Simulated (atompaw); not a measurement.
# iron (Fe): PAW (atompaw) pseudisation with PBEsol, scalar-relativistic reference atom.

atompaw 4.2.0.5 input, output lines left out:

```
Fe 26
GGA-PBESOL scalarrelativistic loggrid 1500 logderivrange -10 5 376
4 4 3 0 0 0
4 0 1
4 1 0
3 2 6
0 0 0
c
c
v
v
c
v
v
v
2
1.30 1.15 0.95 1.15
n
n
y
-0.85
n
bloechl sinc
3 0 ultrasoft
```

All-electron outer shells of the reference configuration (PBEsol, scalar-relativistic, ld1.x):

```json
{"shell": "2p", "level (eV)": "-706.41", "outermost node (bohr)": "–", "outermost maximum (bohr)": "0.18"}
{"shell": "3s", "level (eV)": "-102.30", "outermost node (bohr)": "0.33", "outermost maximum (bohr)": "0.70"}
{"shell": "3p", "level (eV)": "-68.47", "outermost node (bohr)": "0.30", "outermost maximum (bohr)": "0.72"}
{"shell": "3d", "level (eV)": "-15.98", "outermost node (bohr)": "–", "outermost maximum (bohr)": "0.71"}
{"shell": "4s", "level (eV)": "-12.33", "outermost node (bohr)": "1.00", "outermost maximum (bohr)": "2.29"}
{"shell": "4p", "level (eV)": "-7.29", "outermost node (bohr)": "1.09", "outermost maximum (bohr)": "2.83"}
```

Question: Is a potential produced?

Answer: No. atompaw 4.2.0.5 stopped with "atompaw: terminating projector 1000": the iteration for the Blöchl projector did not settle.

Run time: the atompaw run behind this lasted 3.7 s of wall time on one thread (processor not recorded).
